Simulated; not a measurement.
Program: an electronic-structure code. Geometries: PBE0-D4/def2-TZVP. ΔE: electronic, gas phase. CCSD(T)/CBS is the MP2 limit (def2-TZVPP, def2-QZVPP) plus CCSD(T) − MP2 in def2-TZVPP, frozen cores. This one scheme is used for every species. Functionals use def2-TZVPP. B3LYP here is the variant with VWN-RPA as its local correlation; programs differ in this. For Ge outer-core shells are correlated without core-valence functions, which leaves a few kJ/mol of doubt a bond. Scalar relativity is left out up to krypton. One conformer a species, not always the lowest.

`[NH2][GeH2][CH2]Cl` + H₂O → `[OH][GeH2][CH2]Cl` + NH₃  (formal hydrolysis of a Ge–N bond)

Task: Is it downhill or uphill in electronic energy at CCSD(T)/CBS, and by how much? (An estimate is asked.)

Result: Computed: Downhill: ΔE = -22.1 kJ/mol.

Task: What do these levels give: B3LYP-D4, ωB97X-V, B2PLYP, PBE, B3LYP, HF/def2-TZVPP, SCS-MP2/def2-TZVPP, HF/def2-QZVPP, MP2/def2-QZVPP, SCS-MP2/def2-QZVPP, MP2/CBS(def2), CCSD/CBS(def2)? (Estimate.)

Result: the program gave: B3LYP-D4 -26.7, ωB97X-V -27.0, B2PLYP -27.9, PBE -26.3, B3LYP -29.3, HF/def2-TZVPP -30.5, SCS-MP2/def2-TZVPP -25.6, HF/def2-QZVPP -30.9, MP2/def2-QZVPP -22.0, SCS-MP2/def2-QZVPP -24.7, MP2/CBS(def2) -21.1, CCSD/CBS(def2) -22.4 kJ/mol.

Largest T1 diagnostic among the species: 0.011.

In def2-TZVPP, CCSD(T) changes the Hartree–Fock value by +6.5 kJ/mol (the triples alone add +0.3 kJ/mol) and MP2 changes it by +7.5 kJ/mol.

Wall-clock times of runs on species here (3 to 10 atoms): PBE0-D4/def2-TZVPP single point (4 runs), 0.2 to 3.2 s each; wB97X-V/def2-TZVPP single point (4 runs), 0.5 to 7.5 s each; PBE0-D4/def2-TZVP relaxation (4 runs), 0.8 to 61 s each; CCSD(T)/def2-TZVPP single point (4 runs), 0.3 s to 2.6 min each. They ran on 2 to 4 threads of AMD EPYC 7R13 or Arm Neoverse V1 (where recorded). Some hosts were shared, so the times are rough. The program was a development build.
